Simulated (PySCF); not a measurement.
[Re(CCH)4]+ at several levels of theory

Computed with PySCF 2.14.0 (density fitting, no spin-orbit coupling) at the geometry relaxed with r2SCAN:

```xyz
13
[Re(CCH)4]+ (triplet)
Re    0.0000    0.0000    0.0000
C     1.1129    1.1129    1.1129
C     1.8289    1.8289    1.8289
H     2.4531    2.4531    2.4531
C    -1.1129   -1.1129    1.1129
C    -1.8289   -1.8289    1.8289
H    -2.4531   -2.4531    2.4531
C     1.1129   -1.1129   -1.1129
C     1.8289   -1.8289   -1.8289
H     2.4531   -2.4531   -2.4531
C    -1.1129    1.1129   -1.1129
C    -1.8289    1.8289   -1.8289
H    -2.4531    2.4531   -2.4531
```

| level | basis | state | HOMO (eV) | gap (eV) | charge on Re1 (e) | dipole about the centre of mass (D) | largest force component (eV/Å) |
| --- | --- | --- | --- | --- | --- | --- | --- |
| r2SCAN | Re def2-SVP with ECP60, C def2-SVP, H def2-SVP | triplet | -10.56 | 1.38 | 0.95 | 0.00 | 0.03 |
| PBE | the same | triplet | -10.16 | 0.82 | 0.72 | 0.00 | 0.32 |
| TPSS | the same | triplet | -10.21 | 1.02 | 0.91 | 0.00 | 0.20 |
| BLYP | the same | triplet | -9.92 | 0.77 | 0.66 | 0.00 | 0.28 |
| r2SCAN | Re def2-TZVP with ECP60, C def2-TZVP, H def2-TZVP | triplet | -10.49 | 1.36 | 1.03 | 0.00 | 0.54 |

HOMO and gap are taken over both spins. Charges are Mulliken's, which hang on the basis. The relaxation used the grid (50, 194), these runs (75, 302) or, all-electron (x2c bases, spin-free X2C Hamiltonian), (99, 590).

Problem. What does PBE0 with Re def2-SVP with ECP60, C def2-SVP, H def2-SVP give here?

Solution. state triplet, HOMO (eV) -11.44, gap (eV) 2.81, charge on Re1 (e) 0.94, dipole about the centre of mass (D) 0.00, largest force component (eV/Å) 0.34. Time: 17 s on 4 threads of Arm Neoverse V2 (shared host), from an already converged density.

No frequency check is given that shows the relaxed geometry to be a minimum. Open shells may have lower solutions than the one found. No other spin state of this charge was computed.
